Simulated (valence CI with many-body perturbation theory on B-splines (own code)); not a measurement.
# Level structure of Fr73+

Computed by configuration interaction combined with many-body perturbation theory (CI+MBPT): four valence electrons over a frozen Dirac-Fock core [Ne], radial functions for each j: 11 s, 11 p, 10 d, 8 f, 5 g, 2 h, with the one-electron correlation potential Σ1, the two-electron term Σ2, the three-electron term Σ3, Breit, model QED; selected CI, second order for the rest, scaled by the run's own slope (own B-spline code, finite nucleus).

The last digits are not significant, and no measured levels were compared; by estimate large intervals hold to a few tenths of a per cent, small ones and those within an open d or f shell to about a per cent. Among the levels kept, up to 590 cm⁻¹ of a level comes from second order outside the variational space, and about a tenth of that is noise between levels of different J, which matters for small intervals.

Levels 91 to 135 of 165, with energies above the lowest level, (3s^2 3p1/2^2) J=0. "Leading %" is the weight of the configuration and term that name the level; weights of strongly mixed levels are sums over their largest components and can fall short, so below about 35 % the name and the second component can differ from the true leading terms, or belong to a minority configuration. In the jj column 3d3/2^4 stands for four electrons in 3d with j = 3/2. Lifetimes count E1, E2, E3, M1 and M2 decay at the calculated energies, and are blank where another channel may lead or the interval is too uncertain; long ones can be off by a factor of two.

```csv
No.,Configuration,Term,J,E (eV),Leading %,Second component,Lifetime,Leading jj
91,3s 3p 3d2,1D°,2,2529.9,24,12 % 3s 3p 3d2 3D°,787 fs,3s 3p1/2 3d3/2 3d5/2 (96 %)
92,3s 3p 3d2,3D°,1,2537.6,51,12 % 3s 3p 3d2 3P°,626 fs,3s 3p1/2 3d3/2 3d5/2 (95 %)
93,3s2 3d2,1S,0,2537.8,64,33 % 3s2 3d2 3P,557 fs,3s^2 3d5/2^2 (96 %)
94,3s 3p 3d2,3P°,0,2541.4,48,25 % 3s 3p 3d2 1S°,671 fs,3s 3p1/2 3d3/2 3d5/2 (96 %)
95,3s 3p 3d2,5D°,3,2550.4,24,24 % 3s 3p 3d2 3D°,78.8 fs,3s 3p1/2 3d3/2 3d5/2 (86 %)
96,3s 3p 3d2,3P°,2,2553.6,22,17 % 3s 3p 3d2 5D°,93.6 fs,3s 3p1/2 3d3/2 3d5/2 (99 %)
97,3s 3p 3d2,3F°,4,2558.7,43,18 % 3s 3p 3d2 5D°,72.3 fs,3s 3p1/2 3d3/2 3d5/2 (88 %)
98,3s 3p 3d2,3D°,2,2571.4,20,14 % 3s 3p 3d2 3F°,62.9 fs,3s 3p1/2 3d3/2 3d5/2 (88 %)
99,3s 3p 3d2,3G°,3,2572.6,30,18 % 3s 3p 3d2 1F°,80.2 fs,3s 3p1/2 3d3/2 3d5/2 (92 %)
100,3p2 3d2,3F,2,2574.2,41,22 % 3p2 3d2 5G,3.64 ps,3p1/2^2 3d3/2^2 (99 %)
101,3s 3p 3d2,1P°,1,2584.0,14,12 % 3s 3p 3d2 3D°,56.8 fs,3s 3p1/2 3d3/2 3d5/2 (81 %)
102,3s 3p3,3P°,2,2588.7,50,19 % 3s 3p3 5S°,112 fs,3s 3p3/2^3 (99 %)
103,3p2 3d2,3P,0,2606.0,59,26 % 3p2 3d2 5D,3.49 ps,3p1/2^2 3d3/2^2 (99 %)
104,3s 3p3,1P°,1,2632.0,35,25 % 3s 3p3 3D°,46.9 fs,3s 3p3/2^3 (99 %)
105,3s 3p 3d2,5D°,4,2681.2,32,18 % 3s 3p 3d2 5F°,693 fs,3s 3p1/2 3d5/2^2 (98 %)
106,3s 3p 3d2,3D°,2,2698.3,25,18 % 3s 3p 3d2 3P°,693 fs,3s 3p1/2 3d5/2^2 (99 %)
107,3s 3p 3d2,3G°,5,2700.9,37,22 % 3s 3p 3d2 5G°,934 fs,3s 3p1/2 3d5/2^2 (98 %)
108,3s 3p 3d2,3D°,3,2717.4,28,23 % 3s 3p 3d2 3F°,755 fs,3s 3p1/2 3d5/2^2 (99 %)
109,3s 3p 3d2,3G°,4,2720.2,29,18 % 3s 3p 3d2 1G°,758 fs,3s 3p1/2 3d5/2^2 (98 %)
110,3s 3p 3d2,3D°,3,2724.0,36,16 % 3s 3p 3d2 3F°,481 fs,3s 3p1/2 3d5/2^2 (95 %)
111,3s 3p 3d2,3F°,2,2729.4,25,23 % 3s 3p 3d2 1D°,552 fs,3s 3p1/2 3d5/2^2 (96 %)
112,3s 3p 3d2,3P°,1,2731.1,31,21 % 3s 3p 3d2 3D°,511 fs,3s 3p1/2 3d5/2^2 (97 %)
113,3s 3p 3d2,3P°,0,2734.0,76,18 % 3s 3p 3d2 5D°,629 fs,3s 3p1/2 3d5/2^2 (99 %)
114,3s 3p 3d2,3P°,1,2756.2,48,19 % 3s 3p 3d2 1P°,519 fs,3s 3p1/2 3d5/2^2 (97 %)
115,3p2 3d2,3F,3,2759.1,33,21 % 3p2 3d2 5G,1.38 ps,3p1/2^2 3d3/2 3d5/2 (99 %)
116,3p2 3d2,3P,2,2773.2,23,9 % 3p2 3d2 5P,1.30 ps,3p1/2^2 3d3/2 3d5/2 (99 %)
117,3p2 3d2,1G,4,2778.3,26,21 % 3p2 3d2 3H,1.25 ps,3p1/2^2 3d3/2 3d5/2 (99 %)
118,3p2 3d2,3P,1,2780.3,38,31 % 3p2 3d2 5D,1.22 ps,3p1/2^2 3d3/2 3d5/2 (99 %)
119,3p4,1D,2,2824.3,31,15 % 3p4 3P,96.6 fs,3s 3p3/2^2 3d3/2 (52 %)
120,3p4,3P,1,2833.4,68,11 % 3s 3p2 3d 5P,68.3 fs,3p1/2 3p3/2^3 (68 %)
121,3s 3p2 3d,5P,1,2849.2,30,16 % 3p4 3P,59.8 fs,3s 3p3/2^2 3d3/2 (83 %)
122,3s 3p2 3d,5D,3,2850.2,24,24 % 3s 3p2 3d 3F,101 fs,3s 3p3/2^2 3d3/2 (98 %)
123,3p4,1D,2,2854.1,20,18 % 3s 3p2 3d 5D,64.5 fs,3s 3p3/2^2 3d3/2 (67 %)
124,3s 3p2 3d,3F,4,2857.7,43,22 % 3s 3p2 3d 5F,102 fs,3s 3p3/2^2 3d3/2 (98 %)
125,3s 3p2 3d,3D,1,2890.2,58,14 % 3s 3p2 3d 5F,58.1 fs,3s 3p3/2^2 3d3/2 (95 %)
126,3s 3p2 3d,3D,2,2905.9,49,24 % 3s 3p2 3d 1D,57.5 fs,3s 3p3/2^2 3d3/2 (96 %)
127,3s 3p2 3d,3P,0,2906.0,82,11 % 3s 3p2 3d 5D,40.3 fs,3s 3p3/2^2 3d3/2 (95 %)
128,3s 3p2 3d,3F,3,2907.2,33,30 % 3s 3p2 3d 1F,41.7 fs,3s 3p3/2^2 3d3/2 (98 %)
129,3s 3p2 3d,3D,1,2917.9,51,18 % 3s 3p2 3d 3P,35.7 fs,3s 3p3/2^2 3d3/2 (88 %)
130,3s 3p2 3d,3F,2,2923.6,27,22 % 3s 3p2 3d 3D,30.4 fs,3s 3p3/2^2 3d3/2 (80 %)
131,3p2 3d2,3F,4,2955.1,32,13 % 3p2 3d2 5D,849 fs,3p1/2^2 3d5/2^2 (98 %)
132,3p2 3d2,3P,2,2967.8,22,16 % 3p2 3d2 3F,744 fs,3p1/2^2 3d5/2^2 (99 %)
133,3s 3p2 3d,5F,5,2992.2,63,37 % 3s 3p2 3d 3G,390 fs,3s 3p3/2^2 3d5/2 (100 %)
134,3s 3p2 3d,3F,4,2996.6,51,35 % 3s 3p2 3d 5D,298 fs,3s 3p3/2^2 3d5/2 (99 %)
135,3p2 3d2,3P,0,3000.5,62,21 % 3p2 3d2 1S,627 fs,3p1/2^2 3d5/2^2 (98 %)
```

The calculation behind this took 2 min of wall time on one thread of AMD EPYC 7R43 (Zen 3). The host was shared, so the time is rough.
